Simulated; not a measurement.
Vertical ionisation energy (eV) of eight silicon and germanium compounds: PBE beside CAM-B3LYP, computed with an electronic-structure code for isolated molecules in the bases named; differences from unrounded values. The eight are the first of their class met in an unordered collection, after screening for sound electronic states; none was chosen by its value. Functionals give these values as differences of separate SCF runs (ΔSCF), EOM-CCSD as a root; each molecule has one DFT geometry for both levels.

```
molecule                                              basis  CAM-B3LYP
-----------------------------------------------  ----------  ---------
F2H2OSeSi, SMILES F[Si](F)([SeH])O                def2-SVPD      10.28
C2H5ClF2Si, SMILES FC([SiH2]Cl)(C)F               def2-SVPD      10.99
C₂H₉ClOSi₂, SMILES Cl[SiH2][SiH2]OCC              def2-SVPD      10.15
CH₇ClN₂Si₂, SMILES N[Si@]1(Cl)NC[SiH2]1           def2-SVPD       9.11
CH12OSi4, SMILES C([Si@H]([SiH2][SiH3])O)[SiH3]   def2-SVPD       9.62
C₃H₇NOSi, SMILES C#CCN[SiH2]O                     def2-SVPD       9.60
H₇NO₂Si₂, SMILES N[Si@H](O)O[SiH3]               def2-TZVPD      10.29
C2H10O2Si2, SMILES C[C@H](O)[SiH2]O[SiH3]         def2-SVPD       9.72
```

Problem. Estimate the PBE values and say how PBE differs from CAM-B3LYP over the set. (An estimate is asked for; the answer gives what the named calculation found.)

Solution. 
| molecule | PBE | difference |
|---|---|---|
| F2H2OSeSi, SMILES F[Si](F)([SeH])O | 10.02 | -0.25 |
| C2H5ClF2Si, SMILES FC([SiH2]Cl)(C)F | 10.18 | -0.81 |
| C₂H₉ClOSi₂, SMILES Cl[SiH2][SiH2]OCC | 9.36 | -0.79 |
| CH₇ClN₂Si₂, SMILES N[Si@]1(Cl)NC[SiH2]1 | 8.51 | -0.60 |
| CH12OSi4, SMILES C([Si@H]([SiH2][SiH3])O)[SiH3] | 9.15 | -0.47 |
| C₃H₇NOSi, SMILES C#CCN[SiH2]O | 9.14 | -0.46 |
| H₇NO₂Si₂, SMILES N[Si@H](O)O[SiH3] | 9.45 | -0.84 |
| C2H10O2Si2, SMILES C[C@H](O)[SiH2]O[SiH3] | 9.09 | -0.63 |
PBE lies below CAM-B3LYP in 8 and above it in 0 of the eight; the mean signed difference is -0.61 and the largest -0.84 eV.
